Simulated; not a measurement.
Reactions of Cl$_{2}$F$_{2}$Zr, SMILES `[F][Zr]([F])([Cl])[Cl]`.

Computed with an electronic-structure code on PBE0-D4/def2-TZVP structures; ΔE is electronic, products minus reactants. CCSD(T)/CBS is the MP2 limit (def2-TZVPP, def2-QZVPP) plus CCSD(T) − MP2 in def2-TZVPP, frozen cores. Elements past krypton have def2 core potentials. For Zr outer-core shells are correlated without core-valence functions, which leaves a few kJ/mol of doubt a bond. Scalar relativity is left out up to krypton. Each species was taken in one conformer, which may not be the lowest. Close contacts that the SMILES don't draw, and that count in the energies: H···Zr 2.61 Å in `C[S][Zr]([F])([F])[Cl]`.

**Question.** Order these by ΔE at CCSD(T)/CBS, lowest first. (An estimate is asked.)
A. `[F][Zr]([F])([Cl])[Cl]` + `SB1CC1Cl` → `[F][Zr]([SH])([Cl])[Cl]` + `FB1CC1Cl`
B. `[F][Zr]([F])([Cl])[Cl]` + `C[S][Zn][F]` → `C[S][Zr]([F])([F])[Cl]` + `[F][Zn][Cl]`
C. `[F][Zr]([F])([Cl])[Cl]` + `CBC(C)N` → `[NH2][Zr]([F])([Cl])[Cl]` + `CBC(C)F`

**Answer.** B (+5.6 kcal/mol), A (+13.5 kcal/mol), C (+24.7 kcal/mol).

Largest T1 diagnostic: 0.017, for `[F][Zr]([SH])([Cl])[Cl]`.

Wall-clock times of runs on species here: CCSD(T)/def2-TZVPP single point (8 runs), 8.5 s to 15 min each. They ran on 2 to 4 threads of various AMD EPYC and Arm Neoverse processors (where recorded), plus one NVIDIA H100 GPU for one of the runs. Some shared hosts and GPUs; development build.
